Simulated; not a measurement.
The numbers below are computed, except where a source is named.
Q: The radon ion Rn13+ is in [Xe] 4f14 5d5. Level of theory: scalar-relativistic Kohn-Sham, BLYP, spin-polarised, spherical densities, finite nucleus; Fermi nuclear charge, rms radius of each element as measured or else 0.836 A^(1/3) + 0.57 fm (a radial shooting solver on a logarithmic mesh with Libxc functionals). Open shells are filled with parallel spins first. One electron is removed from 5d, 5p, 5s, 4f in turn, with full relaxation. Which removal costs least, and what does each cost?

A: 5d 269.44 eV; 5p 354.26 eV; 5s 433.51 eV; 4f 468.45 eV. The 5d electron leaves first.

Time and hardware: 5 timed runs behind this needed 0.28 to 0.29 s of wall time each (median 0.28 s), on one thread (processor not recorded).
